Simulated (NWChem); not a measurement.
# AlH2OCl2F; SMILES of its parts O.[F][Al]([Cl])[Cl]

```xyz
7

Al    -0.1910    -0.1076     0.1819
F     -1.5127    -0.2646     1.1966
Cl     0.5792     1.8451    -0.0821
Cl     1.1312    -1.7309     0.0779
O     -1.2991    -0.1482    -1.4319
H     -1.2293     0.6820    -1.9285
H     -2.2262    -0.2577    -1.1674
```
Atoms are numbered in this order, from 1.

Level: PBE0/def2-SVP (NWChem), optimised geometry, unscaled harmonic frequencies. 

```
frequency (cm⁻¹)  IR intensity (km/mol)
----------------  ---------------------
116                                 0.4
130                                 9.5
158                                 7.9
199                                19.0
228                                64.2
247                                75.8
417                                10.7
479                                75.4
501                               242.8
615                               181.4
680                               115.1
868                               146.2
1596                              111.0
3783                              104.4
3876                              216.4
```

```
Item                                                                                Value
-----------------------------------------------------------------------  ----------------
zero-point energy                                                           19.9 kcal/mol
thermal correction to the enthalpy at 298.15 K (with zero-point energy)     25.2 kcal/mol
heat capacity Cv                                                         23.6 cal/(mol K)
entropy at 298.15 K and 1 atm (symmetry number 1)                        86.6 cal/(mol K)
dipole moment                                                                      5.21 D
```

Rigid rotor and harmonic oscillator.
